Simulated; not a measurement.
Consider the redistribution: `F[SiH2][SiH2]S` + `[CH3][GaH][N]=C=O` → `O=C=N[SiH2]F` + `[CH3][GaH][SiH2]S`.

Computed with an electronic-structure code on PBE0-D4/def2-TZVP structures; ΔE is electronic, products minus reactants. CCSD(T)/CBS adds triple-zeta CCSD(T) − MP2 to the extrapolated MP2 energy (def2 sets, frozen cores). Functionals use def2-TZVPP. B3LYP here is the variant with VWN-RPA as its local correlation; programs differ in this. For Ga outer-core shells are correlated without core-valence functions, which leaves a few kJ/mol of doubt a bond. Scalar relativity is left out up to krypton. Each species was taken in one conformer, which may not be the lowest. Close contacts that the SMILES don't draw, and that count in the energies: S···Ga 2.84 Å in `[CH3][GaH][SiH2]S`.

(1) Is it downhill or uphill in electronic energy at CCSD(T)/CBS, and by how much? (An estimate is asked.)

(2) What do these levels give: B3LYP-D4, ωB97X-V, SCS-MP2/def2-TZVPP, CCSD/def2-TZVPP, CCSD(T)/def2-TZVPP, SCS-MP2/def2-QZVPP? (Estimate.)

Largest T1 diagnostic among the species: 0.015.

## Answers

(1) The program gave: Downhill: ΔE = -24.8 kJ/mol.

(2) The calculation gave: B3LYP-D4 -24.8, ωB97X-V -17.3, SCS-MP2/def2-TZVPP -22.0, CCSD/def2-TZVPP -20.4, CCSD(T)/def2-TZVPP -23.9, SCS-MP2/def2-QZVPP -21.7 kJ/mol.

The D4 term adds −3.8 kJ/mol with B3LYP and −2.0 kJ/mol with PBE0; it sums over pairs of atoms, weighted by their polarisabilities, and B3LYP, whose exchange is more repulsive, gets the larger term. In def2-TZVPP, CCSD(T) changes the Hartree–Fock value by −19.6 kJ/mol (the triples alone add −3.5 kJ/mol) and MP2 changes it by −23.4 kJ/mol.

Wall times of runs on species here (7 to 11 atoms): PBE0-D4/def2-TZVPP single point (4 runs), 2.9 to 4.7 s each; wB97X-V/def2-TZVPP single point (4 runs), 6.5 to 13 s each; PBE0-D4/def2-TZVP relaxation (4 runs), 20 to 61 s each; PBE0-D4/def2-TZVP vibrational analysis (3 runs), 87 s to 2.8 min each. They ran on 2 to 4 threads of Arm Neoverse V1 or Arm Neoverse V2 (where recorded). Some hosts were shared, so the times are rough. The program was a development build.
